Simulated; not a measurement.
Species: C₃H₇O, SMILES `CC(C)=[OH+]` (charge 1, multiplicity 1).

Give a relaxed geometry from B3LYP-D3(BJ)/def2-TZVP.

the end point of this relaxation (outside a Z-matrix the atoms follow the SMILES, hydrogens last).
Bond lengths (Å): C1–C2 1.469, C1–H5 1.089, C1–H6 1.091, C1–H7 1.099, C2–C3 1.465, C2–O4 1.276, C3–H8 1.100, C3–H9 1.087, C3–H10 1.091, O4–H11 0.977. Angles (°): C2–C1–H5 113.3, C2–C1–H6 110.4, C2–C1–H7 107.0, H5–C1–H6 110.8, H5–C1–H7 108.8, H6–C1–H7 106.0, C1–C2–C3 122.6, C1–C2–O4 121.5, C3–C2–O4 115.9, C2–C3–H8 106.7, C2–C3–H9 112.0, C2–C3–H10 110.8, H8–C3–H9 108.6, H8–C3–H10 106.2, H9–C3–H10 112.1, C2–O4–H11 114.6.
